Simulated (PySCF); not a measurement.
Species: methyl ethanesulfonate, C₃H₈O₃S.
Bonds: C1–C2, C2–S3, S3–O4 (double), S3–O5 (double), S3–O6, O6–C7. Hydrogens: H8, H9, H10 on C1; H11, H12 on C2; H13, H14, H15 on C7.

The same species was optimised twice, with GFN2-xTB and with PBE0-D3(BJ)/def2-SVP (PySCF), and the same property calculations (PySCF, gas phase) were run on both structures.

```
     coordinate  GFN2-xTB  PBE0-D3(BJ)/def2-SVP  change
      C2–S3 (Å)     1.811                 1.786  -0.025
      S3=O5 (Å)     1.423                 1.445  +0.022
      S3=O4 (Å)     1.433                 1.452  +0.019
      S3–O6 (Å)     1.614                 1.629  +0.015
      O6–C7 (Å)     1.412                 1.420  +0.008
      C1–C2 (Å)     1.508                 1.513  +0.005
   C1–C2–S3 (°)     107.9                 112.6    +4.7
   O4–S3–O5 (°)     119.2                 122.0    +2.8
   O5–S3–O6 (°)     106.4                 105.3    -1.1
   C2–S3–O5 (°)     109.5                 108.8    -0.7
   C2–S3–O4 (°)     109.2                 108.6    -0.6
   C2–S3–O6 (°)     102.4                 101.9    -0.5
   S3–O6–C7 (°)     117.4                 117.8    +0.4
   O4–S3–O6 (°)     108.8                 108.4    -0.4
C1–C2–S3–O4 (°)       177                   178      +1
C2–S3–O6–C7 (°)        86                    89      +3
```

Rotational constants: A = 2917, B = 2146, C = 1713 MHz (GFN2-xTB) against A = 2928, B = 2049, C = 1673 MHz (PBE0-D3(BJ)/def2-SVP). Point groups within 0.08 Å: C1 and C1.

On the GFN2-xTB structure: lowest singlet, TDDFT (eV) 8.50 [CAM-B3LYP/def2-SVPD]; isotropic polarisability (au) 66.4 [CAM-B3LYP/def2-SVPD]; HOMO (eV) -10.45 [CAM-B3LYP/def2-SVPD]; LUMO (eV) 0.87 [CAM-B3LYP/def2-SVPD]; dipole (D) 4.72 [CAM-B3LYP/def2-SVPD]; HOMO (eV) -8.89 [PBE0/pcSseg-1]; LUMO (eV) 0.93 [PBE0/pcSseg-1]; dipole (D) 4.55 [PBE0/pcSseg-1]; GIAO shielding of C1 (ppm) 176.7 [PBE0/pcSseg-1]; GIAO shielding of C2 (ppm) 135.3 [PBE0/pcSseg-1]; GIAO shielding of S3 (ppm) 178.7 [PBE0/pcSseg-1]; GIAO shielding of O4/O5 (mean) (ppm) 122.5 [PBE0/pcSseg-1]; GIAO shielding of O6 (ppm) 182.3 [PBE0/pcSseg-1]; GIAO shielding of C7 (ppm) 132.4 [PBE0/pcSseg-1].

What do these properties become on the PBE0-D3(BJ)/def2-SVP structure?

| property | level | on GFN2-xTB | on PBE0-D3(BJ)/def2-SVP | change |
| --- | --- | --- | --- | --- |
| lowest singlet, TDDFT (eV) | CAM-B3LYP/def2-SVPD | 8.50 | 8.40 | -0.10 |
| isotropic polarisability (au) | CAM-B3LYP/def2-SVPD | 66.4 | 67.8 | +1.4 |
| HOMO (eV) | CAM-B3LYP/def2-SVPD | -10.45 | -10.48 | -0.03 |
| LUMO (eV) | CAM-B3LYP/def2-SVPD | 0.87 | 0.83 | -0.04 |
| dipole (D) | CAM-B3LYP/def2-SVPD | 4.72 | 4.67 | -0.05 |
| energy, GFN2-xTB geometry as zero (kcal/mol) | CAM-B3LYP/def2-SVPD | 0.0 | -2.9 | -2.9 |
| HOMO (eV) | PBE0/pcSseg-1 | -8.89 | -8.92 | -0.03 |
| LUMO (eV) | PBE0/pcSseg-1 | 0.93 | 0.86 | -0.07 |
| dipole (D) | PBE0/pcSseg-1 | 4.55 | 4.50 | -0.05 |
| energy, GFN2-xTB geometry as zero (kcal/mol) | PBE0/pcSseg-1 | 0.0 | -3.0 | -3.0 |
| GIAO shielding of C1 (ppm) | PBE0/pcSseg-1 | 176.7 | 174.9 | -1.8 |
| GIAO shielding of C2 (ppm) | PBE0/pcSseg-1 | 135.3 | 136.6 | +1.3 |
| GIAO shielding of S3 (ppm) | PBE0/pcSseg-1 | 178.7 | 162.4 | -16.3 |
| GIAO shielding of O4/O5 (mean) (ppm) | PBE0/pcSseg-1 | 122.5 | 104.6 | -17.9 |
| GIAO shielding of O6 (ppm) | PBE0/pcSseg-1 | 182.3 | 174.1 | -8.2 |
| GIAO shielding of C7 (ppm) | PBE0/pcSseg-1 | 132.4 | 130.3 | -2.1 |

The heavy atoms differ by 0.051 Å rms after alignment. Among the bonds compared C2–S3 changes most (-0.025 Å). Changes are differences of the printed values. Neither structure is proved a minimum here.

Conformer computed: `[CH3:1][CH2:2][S:3](=[O:4])(=[O:5])[O:6][CH3:7]`: C1–C2–S3–O4 178°, C2–S3–O6–C7 89°.

Wall-clock times with 15 atoms in the input: PBE0/pcSseg-1 NMR shielding (2 runs), 17 to 18 s each; PBE0-D3(BJ)/def2-SVP geometry optimisation, 86 s; TDDFT CAM-B3LYP/def2-SVPD (2 runs), 63 s to 4.6 min each. They ran on one thread (processor not recorded). Each time covers all that its run computed.
